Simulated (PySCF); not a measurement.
Input of a response calculation (the driver script's job line, then coordinates in Å):

```
{"job": {"kind": "uv", "xc": "PBE0", "basis": "def2-SVPD", "nstates": 8, "ntriplets": 3}, "charge": 0, "multiplicity": 1}
C     -1.009617     2.249544     0.200816
C     -0.448676     1.192446     0.109807
C      0.217356    -0.051237     0.000743
C      1.544135    -0.165194     0.021980
F      2.352353     0.893330     0.148835
C     -0.673701    -1.254244    -0.147567
F      0.049573    -2.411703    -0.249458
H     -1.492213     3.177530     0.280389
H      2.082133    -1.097466    -0.058861
H     -1.332726    -1.358487     0.723226
H     -1.283193    -1.171849    -1.055872
```

Method: TDDFT PBE0/def2-SVPD, vertical, gas phase, core orbitals frozen in the response in PySCF 2.14.0, density-fitted response routines. Job line and output are in the format of a driver script around the code.

(1) What does the script print for it, SCF cycles aside?

Results:

(1) 
```
converged SCF energy = -391.8218977984

Static polarisability (au): isotropic 61.527, principal 40.676 59.608 84.298

Singlet excitations
state   eV       nm        f      main configurations
  1   5.7009    217.5   0.00004   H-1->L 0.93
  2   5.7909    214.1   0.25933   H->L 0.84, H-1->L+1 0.10
  3   6.0455    205.1   0.00046   H->L+1 0.85
  4   6.8825    180.1   0.00480   H->L+2 0.91
  5   7.2370    171.3   0.12936   H-2->L 0.76, H-1->L+1 0.12
  6   7.2652    170.7   0.00021   H->L+3 0.91
  7   7.5941    163.3   0.02946   H->L+4 0.84
  8   7.9851    155.3   0.16046   H->L+6 0.55, H-1->L+1 0.29

Triplet excitations (Tamm-Dancoff, eV): 3.4933 5.2467 5.5089
```

Geometry: GFN2-xTB, one conformer, isolated molecule.

H and L stand for HOMO and LUMO.

Hardware: Arm Neoverse N1, one thread, shared host with 64 logical CPUs at a one-minute load of 61. Cost: 40 s wall, 0.71 GiB resident at most.

Shape of the structure used: `[CH:1]#[C:2]/[C:3](=[CH:4]\[F:5])[CH2:6][F:7]`: C2–C3–C6–F7 180°.
